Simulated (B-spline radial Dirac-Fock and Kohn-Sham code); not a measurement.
Binding energies of Fr⁺

System: the Fr⁺ ion, 1s2 2s2 2p6 3s2 3p6 3d10 4s2 4p6 4d10 4f14 5s2 5p6 5d10 6s2 6p6, inside a Watson sphere of charge -1 and radius 1.6 Å (a model of the Madelung potential; inside it an electron's potential energy is raised by 9.0 eV); nuclear rms radius 5.6951 fm (A = 223).

These are calculated numbers from a B-spline atomic structure program; the model is Dirac-Fock energy differences between relaxed states, corrected for Breit and QED terms. Electron correlation is not included. Energies are counted from the vacuum level.

All terms are in eV, carry their sign (relaxation lowers the binding energy) and add up to the binding energy; ⟨r⟩ is the mean radius of the orbital in the initial state.

| subshell | −ε (Koopmans) | relaxation | Breit | self-energy | vacuum polarisation | binding energy | ⟨r⟩ (bohr) |
| --- | --- | --- | --- | --- | --- | --- | --- |
| K (1s) | 101833.8 | -100.13 | -395.32 | -273.14 | 63.04 | 101128.2 | 0.015 |
| L1 (2s) | 18785.4 | -60.06 | -47.52 | -43.00 | 9.48 | 18644.3 | 0.061 |
| L2 (2p1/2) | 18050.4 | -65.51 | -78.66 | -2.64 | 0.88 | 17904.5 | 0.050 |
| L3 (2p3/2) | 15137.5 | -60.41 | -43.75 | -3.78 | -0.30 | 15029.3 | 0.060 |
| M1 (3s) | 4709.3 | -33.80 | -9.06 | -10.05 | 2.19 | 4658.5 | 0.160 |
| M2 (3p1/2) | 4377.5 | -35.25 | -15.47 | -0.84 | 0.22 | 4326.2 | 0.151 |
| M3 (3p3/2) | 3709.0 | -32.44 | -7.93 | -0.97 | -0.09 | 3667.5 | 0.168 |
| M4 (3d3/2) | 3177.9 | -35.94 | -6.73 | 0.69 | -0.10 | 3135.8 | 0.145 |
| M5 (3d5/2) | 3039.8 | -34.99 | -4.35 | 0.33 | -0.10 | 3000.7 | 0.151 |
| N1 (4s) | 1179.7 | -15.18 | -1.91 | -2.59 | 0.57 | 1160.6 | 0.350 |
| N2 (4p1/2) | 1032.0 | -15.25 | -3.41 | -0.15 | 0.05 | 1013.3 | 0.350 |
| N3 (4p3/2) | 860.7 | -13.74 | -1.45 | -0.19 | -0.03 | 845.3 | 0.383 |
| N4 (4d3/2) | 621.9 | -13.88 | -0.96 | 0.21 | -0.03 | 607.2 | 0.384 |
| N5 (4d5/2) | 589.7 | -13.41 | -0.41 | 0.13 | -0.03 | 576.0 | 0.395 |
| N6 (4f5/2) | 276.1 | -13.87 | 0.17 | 0.18 | -0.02 | 262.6 | 0.393 |
| N7 (4f7/2) | 268.3 | -13.63 | 0.41 | 0.15 | -0.02 | 255.2 | 0.399 |
| O1 (5s) | 247.1 | -5.55 | -0.32 | -0.57 | 0.13 | 240.8 | 0.756 |
| O2 (5p1/2) | 190.6 | -5.29 | -0.59 | 0.00 | 0.01 | 184.7 | 0.795 |
| O3 (5p3/2) | 153.9 | -4.64 | -0.17 | -0.01 | -0.01 | 149.1 | 0.873 |
| O4 (5d3/2) | 68.98 | -3.94 | -0.02 | 0.06 | -0.01 | 65.07 | 1.015 |
| O5 (5d5/2) | 63.71 | -3.75 | 0.06 | 0.05 | -0.01 | 60.06 | 1.047 |
| P1 (6s) | 33.32 | -1.01 | -0.03 | -0.09 | 0.02 | 32.21 | 1.807 |
| P2 (6p1/2) | 17.30 | -0.90 | -0.06 | 0.01 | 0.00 | 16.35 | 2.071 |
| P3 (6p3/2) | 12.04 | -0.62 | 0.00 | 0.01 | 0.00 | 11.43 | 2.377 |

For the deepest level, K (1s), the Breit terms make up -0.391 % of the binding energy, QED -0.208 % and orbital relaxation -0.099 %.

Spin-orbit splittings: 2p 2875.3 eV, 3p 658.7 eV, 3d 135.2 eV, 4p 168.0 eV, 4d 31.24 eV, 4f 7.36 eV, 5p 35.65 eV, 5d 5.01 eV.
